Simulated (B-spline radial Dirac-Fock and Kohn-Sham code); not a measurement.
## Ionisation of each subshell: C²⁺

System: the C²⁺ ion, configuration [He] 2s2, inside a Watson sphere of charge -2 and radius 3 Å (a model of the Madelung potential; inside it an electron's potential energy is raised by 9.6 eV); nuclear rms radius 2.4702 fm (A = 12).

Input file task.json (cfg lists n, l and occupation; rrms is the nuclear radius in fm):

```json
{"items": [{
  "Z": 6,
  "q": 2,
  "cfg": [[1, 0, 2], [2, 0, 2]],
  "A": 12,
  "rrms": 2.4702,
  "watson": [-2, 3.0],
  "do": ["binding"]
}]}
```

Run with: `python xray_run.py task.json out`

These are calculated numbers from a radial B-spline solver; the model is relaxed Dirac-Fock hole states (ΔSCF) with Breit and QED corrections and a finite nucleus. The model has no electron correlation. Energies are counted from the vacuum level.

All terms are in eV, carry their sign (relaxation lowers the binding energy) and add up to the binding energy; ⟨r⟩ is the mean radius of the orbital in the initial state.

| subshell | −ε (Koopmans) | relaxation | Breit | self-energy | vacuum polarisation | binding energy | ⟨r⟩ (bohr) |
| --- | --- | --- | --- | --- | --- | --- | --- |
| 1s | 334.8 | -4.95 | -0.07 | -0.02 | 0.00 | 329.8 | 0.267 |
| 2s | 36.52 | -0.32 | 0.00 | 0.00 | 0.00 | 36.20 | 1.371 |
